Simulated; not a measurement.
Results of a calculation; reference values are marked as such.
Q: The table gives one normalised radial function P(r) = r R(r) of Rf3+ in [Rn] 5f13 7s2 (r in bohr). Code: a radial shooting solver on a logarithmic mesh with Libxc functionals. Model: scalar-relativistic Kohn-Sham, PBE, spin-polarised, spherical densities, finite nucleus; open shells are filled with parallel spins first (spin-orbit coupling, left out, can overturn this in heavy ions); Fermi nuclear charge, rms radius 5.95 fm (estimated from 0.836 A^(1/3) + 0.57 fm).

| r | P |
|---|---|
| 0.002263 | 0.0138 |
| 0.003091 | 0.0220 |
| 0.004189 | 0.0343 |
| 0.005723 | 0.0531 |
| 0.007819 | 0.0799 |
| 0.0106 | 0.1143 |
| 0.01448 | 0.1549 |
| 0.01978 | 0.1895 |
| 0.0268 | 0.1954 |
| 0.03662 | 0.1406 |
| 0.05003 | 0.0036 |
| 0.0678 | -0.1733 |
| 0.09262 | -0.2693 |
| 0.1255 | -0.1294 |
| 0.1715 | 0.2100 |
| 0.2343 | 0.3656 |
| 0.3175 | 0.0250 |
| 0.4338 | -0.4784 |
| 0.5926 | -0.3793 |
| 0.8032 | 0.3389 |
| 1.097 | 0.9440 |
| 1.499 | 0.9226 |
| 2.032 | 0.5249 |
| 2.775 | 0.1732 |
| 3.761 | 0.0315 |
| 5.139 | 0.0024 |
| 7.02 | 0.0001 |

Which n and l does it have? It may be an empty orbital.

A: n = 6, l = 1: the number of nodes gives n - l - 1 = 4, the rise at small r (about r^(l+1), flatter next to the nucleus through relativity) gives l, and the extent must fit the shell. The curve is that of 6p down; the table hardly tells the two spins apart. 6p down: eigenvalue -66.515 eV, 4 radial nodes at r = 0.0504, 0.143, 0.322, 0.706 bohr, <r> = 1.40 bohr, 90 % of the charge inside 2.01 bohr.

The calculation behind this took 0.44 s on one thread (processor not recorded).
